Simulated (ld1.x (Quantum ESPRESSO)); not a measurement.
## PBEsol TM semilocal dataset for Yb, scalar-relativistic all-electron reference.

ld1.x (Quantum ESPRESSO) 7.5 input, shortened:

```
&input
   title='Yb', zed=70., rel=1, dft='PBESOL', iswitch=3,
   config='[Xe] 4f14 5d0 6s2 6p0'
 /
 &inputp
   pseudotype=1, tm=.true., lloc=0,
   nlcc=.true., rcore=0.60
 /
4
5P  2  1   6.00   0.00  2.45  2.45  0.0
5D  3  2   0.00   0.00  2.30  2.30  0.0
4F  4  3  14.00   0.00  0.60  0.60  0.0
5S  1  0   2.00   0.00  1.95  1.95  0.0
 &test
   configts(1)='4f14 5s2 5p6 5d0 6s2 6p0'
 /
```

Occupied shells without a wave of their own: 6s. They enter only through the test configuration that unscreens the potential, and ld1.x also counts them in the model core charge.

Results:

| Property | Result |
| --- | --- |
| Configuration tests | 1 of 7 tests not solved or not reliable; not counted: 4f14 5s2 5p6 5d0 6s0 6p2 (solver errors, printed error -16.9 eV) |

A Bessel basis up to 400 Ry misses an occupied level by 0.29 Ry, so cutoffs and ghosts were not judged. The potential misses its own reference levels by up to 1.0 eV. ld1.x takes every shell without a wave as core, so the model core holds the 6s electrons as well and exchange and correlation see them twice. This cancels in the reference configuration, but the file is broken for other ones, and its errors say nothing about a proper core correction.

Generation and tests took about 5.3 s on one core of a shared server CPU.
